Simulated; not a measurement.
Values are calculated unless marked as measured or tabulated.
Species: Nd2+. Configuration: [Kr] 4d10 4f4 5s1 5p6 5d1 (not the ground configuration).

Code: a radial shooting solver on a logarithmic mesh with Libxc functionals. Model: scalar-relativistic Kohn-Sham, PBE, spin-unpolarised, spherical densities, point nucleus.

Energy parts (eV):
part                      energy
total                 -261824.88
kinetic                278678.26
electron-nucleus      -634989.26
Hartree                100517.80
exchange-correlation    -6031.69

Orbitals (lengths in bohr, moments of r in powers of bohr; <r^-3> diverges for s and p1/2):
\begin{tabular}{lrrrr}
orbital & occ. & eigenvalue (eV) & <r> & <r^-3> \\ \hline
1s & 2 & -43420.95 & 0.02363 & - \\
2s & 2 & -7036.941 & 0.1010 & - \\
2p & 6 & -6292.088 & 0.08879 & 9018 \\
3s & 2 & -1539.467 & 0.2663 & - \\
3p & 6 & -1304.592 & 0.2645 & 1836 \\
3d & 10 & -978.9053 & 0.2417 & 250.6 \\
4s & 2 & -319.3426 & 0.6074 & - \\
4p & 6 & -242.4533 & 0.6432 & 398.7 \\
4d & 10 & -133.1621 & 0.7069 & 44.84 \\
4f & 4 & -17.8324 & 1.041 & 5.109 \\
5s & 1 & -56.1792 & 1.457 & - \\
5p & 6 & -37.3630 & 1.687 & 56.28 \\
5d & 1 & -15.0260 & 2.488 & 3.287 \\
\end{tabular}

The highest occupied level is 5d at -15.026 eV. Summed over all electrons, <r^2> = 45.48 bohr^2, which gives a Langevin (diamagnetic) susceptibility term of -36 x 10^-6 cm^3/mol. The density falls to 0.001 e/bohr^3 at r = 3.86 bohr.

Run time: the run behind this took 0.16 s (wall time) on one thread (processor not recorded).
